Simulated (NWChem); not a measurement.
|  | SMILES | formula | geometry optimised at |
|---|---|---|---|
| A | N#C/C=C/C#C | C5H3N | PBE-D3(BJ)/def2-SVP |
| B | [SiH3][GaH][SiH3] | GaSi2H7 | B3LYP/6-31G* (spherical d) |
| C | O[SiH2]C#C | C2H4OSi | PBE-D3(BJ)/def2-SVP |
| D | O=CC[SiH2]Cl | C2H5ClOSi | PBE0/def2-SVP |

Problem. Rank by dipole moment, lowest first, as NWChem gives it at r2SCAN0/def2-SVP. Flexible species stand in one conformer each, which need not be the lowest.

Solution. B (0.10 D), C (1.82 D), D (2.46 D), A (4.20 D)
